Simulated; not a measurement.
Reactions of C$_{2}$H$_{8}$SSi$_{2}$, SMILES `C=C[SiH2]S[SiH3]`.

Calculated with an electronic-structure code (gas phase, PBE0-D4/def2-TZVP geometries, no zero-point term in ΔE). CCSD(T)/CBS adds triple-zeta CCSD(T) − MP2 to the extrapolated MP2 energy (def2 sets, frozen cores). This one scheme is used for every species. Elements past krypton have def2 core potentials. For Y outer-core shells are correlated without core-valence functions, which leaves a few kJ/mol of doubt a bond. Each species was taken in one conformer, which may not be the lowest.

(1) Order these by ΔE at CCSD(T)/CBS, lowest first. (Estimate.)
A. `C=C[SiH2]S[SiH3]` + `S[SiH](Cl)Cl` → `C=C[SiH2]S[SiH](Cl)Cl` + `[SiH3]S`
B. `C=C[SiH2]S[SiH3]` + `C[N](C)[Y]([OH])[OH]` → `C[N](C)[Y]([OH])[O][SiH3]` + `C=C[SiH2]S`
C. `C=C[SiH2]S[SiH3]` + NH₃ → `C=C[SiH2]N` + `[SiH3]S`
D. `C=C[SiH2]S[SiH3]` → `C=CS[SiH3]` + `[SiH2]`
E. `C=C[SiH2]S[SiH3]` + `C=N` → `C=C[SiH2]C=N` + `[SiH3]S`
F. `C=C[SiH2]S[SiH3]` → `[SiH3][SiH2]CC=S`
G. `C=C[SiH2]S[SiH3]` + CH₃OH → `CO[SiH2]S[SiH3]` + ethylene
H. `C=C[SiH2]S[SiH3]` + `O[Si](O)(F)Cl` → `O[Si](F)(Cl)O[SiH3]` + `C=C[SiH2]S`

Largest T1 diagnostic: 0.016, for `[SiH3][SiH2]CC=S`.

## Answers

(1) G (-0.98 eV), B (-0.52 eV), H (-0.41 eV), A (-0.03 eV), C (+0.26 eV), E (+0.86 eV), F (+1.55 eV), D (+3.61 eV).

Wall times of runs on species here: PBE0-D4/def2-TZVP vibrational analysis (12 runs), 0.9 s to 5.3 min each. They ran on 2 to 4 threads of AMD EPYC 7R13 or Arm Neoverse V1 (where recorded), plus one NVIDIA H100 GPU for one of the runs. Some shared hosts and GPUs; development build.
